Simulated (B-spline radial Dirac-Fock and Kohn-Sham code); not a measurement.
# Elastic and transport cross sections of californium for electrons

Calculated with a radial finite-basis atomic code, using relativistic (Dirac) partial waves in the static field of the Dirac-Fock atom with Furness-McCarthy exchange, without polarisation or absorption potentials. σ_tr1 and σ_tr2 weight the cross section with 1 − P₁ and 1 − P₂ of cos θ; "backward" is the share scattered beyond 90°.

| energy (eV) | σ (a₀²) | σ_tr1 (a₀²) | σ_tr2 (a₀²) | σ/σ_tr1 | backward (%) |
| --- | --- | --- | --- | --- | --- |
| 4370 | 6.29 | 0.626 | 0.726 | 10.0 | 3.9 |
| 4930 | 5.92 | 0.538 | 0.647 | 11.0 | 3.4 |
| 5000 | 5.87 | 0.529 | 0.639 | 11.1 | 3.4 |
| 6050 | ? | ? | ? | ? | ? |
| 6960 | 4.94 | 0.345 | 0.458 | 14.3 | 2.3 |
| 9250 | 4.25 | 0.235 | 0.337 | 18.0 | 1.7 |
| 10000 | 4.07 | 0.212 | 0.309 | 19.2 | 1.6 |
| 10900 | 3.88 | 0.188 | 0.280 | 20.7 | 1.4 |
| 12200 | 3.65 | 0.161 | 0.246 | 22.7 | 1.3 |
| 14000 | 3.38 | 0.133 | 0.209 | 25.5 | 1.1 |
| 17500 | 2.98 | 0.0967 | 0.159 | 30.8 | 0.90 |
| 20000 | 2.76 | 0.0799 | 0.135 | 34.5 | 0.79 |
| 26000 | 2.37 | 0.0547 | 0.0962 | 43.3 | 0.61 |
| 26400 | 2.35 | 0.0535 | 0.0943 | 43.9 | 0.60 |
| 30000 | 2.18 | 0.0444 | 0.0798 | 49.0 | 0.53 |
| 46900 | 1.67 | 0.0231 | 0.0439 | 72.4 | 0.33 |
| 49200 | 1.62 | 0.0215 | 0.0412 | 75.5 | 0.31 |
| 50000 | 1.61 | 0.0210 | 0.0403 | 76.6 | 0.31 |
| 52500 | 1.56 | 0.0195 | 0.0377 | 80.0 | 0.29 |
| 59300 | 1.46 | 0.0163 | 0.0319 | 89.1 | 0.26 |
| 62200 | 1.42 | 0.0152 | 0.0299 | 93.0 | 0.24 |
| 70600 | 1.31 | 0.0126 | 0.0252 | 104 | 0.21 |
| 88100 | 1.16 | 0.00911 | 0.0186 | 127 | 0.16 |
| 98700 | 1.08 | 0.00770 | 0.0159 | 141 | 0.14 |
| 100000 | 1.08 | 0.00755 | 0.0156 | 143 | 0.14 |
| 116000 | 0.992 | 0.00607 | 0.0127 | 163 | 0.12 |
| 200000 | 0.750 | 0.00273 | 0.00599 | 275 | 0.061 |
| 300000 | 0.629 | 0.00151 | 0.00343 | 416 | 0.036 |

Q: Fill in the row for 6.05 keV.

A: σ = 5.32 a₀², σ_tr1 = 0.414 a₀², σ_tr2 = 0.529 a₀², σ/σ_tr1 = 12.8, backward 2.7 %. The ratio σ/σ_tr1 is roughly the number of elastic collisions that randomise the direction.
